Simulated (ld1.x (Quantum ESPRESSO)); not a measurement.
# Reading a pseudo-wave (Pu (Z = 94))

Columns: radius, all-electron u(r) and pseudo u(r) of the 5f shell (level -3.64 eV) of plutonium in the configuration [Xe] 4f14 5d10 5f6 6s2 6p6 6d0 7s1 7p1; LDA (PZ), scalar-relativistic, PAW scheme, ld1.x (Quantum ESPRESSO) 7.5.

```tsv
r (bohr)	all-electron	pseudo
0.180	0.4075	-0.0067
0.360	0.1896	-0.0885
0.540	-0.3781	-0.3212
0.720	-0.7429	-0.6347
0.900	-0.8820	-0.8523
1.080	-0.8864	-0.8899
1.260	-0.8276	-0.8276
1.440	-0.7452	-0.7452
1.620	-0.6588	-0.6588
1.800	-0.5773	-0.5773
1.980	-0.5039	-0.5039
2.160	-0.4393	-0.4393
2.340	-0.3832	-0.3832
2.520	-0.3348	-0.3348
2.700	-0.2930	-0.2930
2.880	-0.2571	-0.2571
3.060	-0.2261	-0.2261
3.240	-0.1994	-0.1994
3.420	-0.1762	-0.1762
3.600	-0.1561	-0.1561
3.780	-0.1386	-0.1386
3.960	-0.1234	-0.1234
4.140	-0.1100	-0.1100
4.320	-0.0982	-0.0982
4.500	-0.0878	-0.0878
4.680	-0.0786	-0.0786
```

(1) How many radial nodes do the two functions have?

(2) At about which radius was the pseudo-wave matched?

(3) Where does each function peak?

(4) Is the pseudo-wave norm-conserving?

Results:

(1) The all-electron 5f function has n − l − 1 = 1; the pseudo-wave has 0, since the states of the same l below it are removed with the core.

(2) 1.30 bohr, where the columns begin to agree (steps of 0.18 bohr).

(3) Outermost all-electron maximum near 1.08 bohr, pseudo maximum near 1.08 bohr (to the table’s step).

(4) No, it belongs to a PAW set: the norm inside the radius is not constrained, and the difference is carried by the augmentation charge.

Timing: the calculation behind this took 1.7 s of wall time on one thread (processor not recorded).
